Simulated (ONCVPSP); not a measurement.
# Lr, ONCV: configuration errors across variants

ONCVPSP 4.0.1 input, shortened (lines: element, Z, core and valence counts, functional; n l f; lmax; l rc ep ncon nbas qcut; lloc lpopt rc5 dvloc0; l nproj debl; icmod fcfact rcfact), PBE, fully relativistic:

```
  Lr 103.00   13    6        4      upf
    1    0    2.00
    2    0    2.00
    2    1    6.00
    3    0    2.00
    3    1    6.00
    3    2   10.00
    4    0    2.00
    4    1    6.00
    4    2   10.00
    4    3   14.00
    5    0    2.00
    5    1    6.00
    5    2   10.00
    5    3   13.00
    6    0    2.00
    6    1    6.00
    6    2    1.00
    7    0    2.00
    7    1    1.00
    3
    0    1.85    0.00    4    8    5.10
    1    2.20    0.00    4    8    5.60
    2    2.50    0.00    4    8    3.30
    3    0.90    0.00    5    9   12.40
    4    5    0.85    1.00
    0    2    2.30
    1    2    2.90
    2    2    2.30
    3    2    2.50
    3    3.50    1.50
```

Open shells are filled in proportion to 2j + 1.

All-electron excitation energies from the reference (eV): (1) 5f14 6s2 6p6 6d0 7s2 7p1 -12.959; (2) 5f14 6s2 6p6 6d0 7s2 7p0 -8.952; (3) 5f14 6s2 6p6 6d0 7s1 7p0 5.868; (4) 5f13 6s2 6p6 6d1 7s2 7p0 4.287.

2 further variants failed, have other tests or too few solved ones, and are left out.

A true bound ghost makes a file unfit for plane-wave use even where its test errors are small: the radial tests pick states by their node count and pass the ghost by.

Errors AE − PS in meV (a dash: test not solved or not reliable):

```tsv
change	(1)	(2)	(3)	(4)	bound ghosts	GHOST(+) flags above zero
base	-66	-65	-53	0.0	s, p3/2, p1/2, d3/2	d5/2, f5/2
s: qcut 7.6; p: qcut 8.4; d: qcut 4.9; f: qcut 18.6	-59	-60	-56	0.0	s, p3/2, d5/2, p1/2	d3/2
local potential polynomial inside 0.85 bohr (lpopt 5, dvloc0 4 Ha)	-78	-78	-65	0.0	s, p3/2, p1/2, d3/2, f5/2	d5/2, f7/2, f5/2
d: qcut 4.6	-23	-23	-11	0.0	s, p3/2, d5/2, p1/2	d3/2, f5/2
```

(1) Give the same row for: core correction Teter function, fcfact 3.5, rcfact 1.38.

## Answers

(1) -63, -63, -49, 0.0; bound ghosts: s, p3/2, p1/2, d3/2; GHOST(+) flags above zero: d5/2, f5/2.

Time and hardware: 5 timed runs behind this needed 9.6 to 11 s of wall time each (median 9.9 s), on one thread (processor not recorded).
